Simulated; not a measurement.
One change: `C[Se][Ti]([OH])([F])[F]` becomes `C[O][Ti]([OH])([F])[F]`.

PBE0-D4/def2-TZVP geometries, multiplicity 1. Each molecule was computed in one conformer, which needn't be the lowest.

Scalar relativity is left out up to krypton.

```tsv
property	`C[Se][Ti]([OH])([F])[F]`
HOMO energy (PBE0/def2-TZVPP) / eV	-7.00
LUMO energy (PBE/def2-TZVPP) / eV	-3.25
size of the dipole moment (PBE/def2-TZVPP) / D	1.27
LUMO energy (PBE0/def2-TZVPP) / eV	-2.32
HOMO–LUMO gap (PBE0/def2-TZVPP) / eV	4.68
HOMO–LUMO gap (B3LYP/def2-TZVPP) / eV	4.20
```

(1) Give the same properties after the change, and the shifts. (An estimate is asked.)

Results:

(1) Computed: 
```
                                      property  `C[O][Ti]([OH])([F])[F]`  shift
            HOMO energy (PBE0/def2-TZVPP) / eV                     -9.21  -2.21
             LUMO energy (PBE/def2-TZVPP) / eV                     -2.64   0.61
size of the dipole moment (PBE/def2-TZVPP) / D                      4.10   2.83
            LUMO energy (PBE0/def2-TZVPP) / eV                     -1.70   0.62
          HOMO–LUMO gap (PBE0/def2-TZVPP) / eV                      7.52   2.84
         HOMO–LUMO gap (B3LYP/def2-TZVPP) / eV                      6.98   2.78
```

With PBE0 the HOMO falls by 2.21 eV and the LUMO rises by 0.62 eV, so the gap widens by about 2.83 eV. PBE moves the HOMO by -1.73 eV and ωB97M-V by -2.51 eV. Dipoles are sizes alone; their direction can turn.

B3LYP here is the variant with VWN-RPA as its local correlation; programs differ in this.

Spin–orbit coupling is left out; it splits and shifts lone-pair levels of the heavy atoms by tenths of an eV.

Positive LUMOs are unbound, so they and the gaps depend on the basis.

Wall times of runs on species here (10 atoms): PBE0-D4/def2-TZVPP single point (2 runs), 1.9 to 4.7 s each; wB97M-V/def2-TZVPP single point (2 runs), 3.4 to 10 s each; PBE0-D4/def2-TZVP relaxation (2 runs), 40 to 65 s each. They ran on one NVIDIA H100 GPU, with 2 threads of AMD EPYC 7R13. The hosts and some GPUs were shared, so the times are rough. The program was a development build.
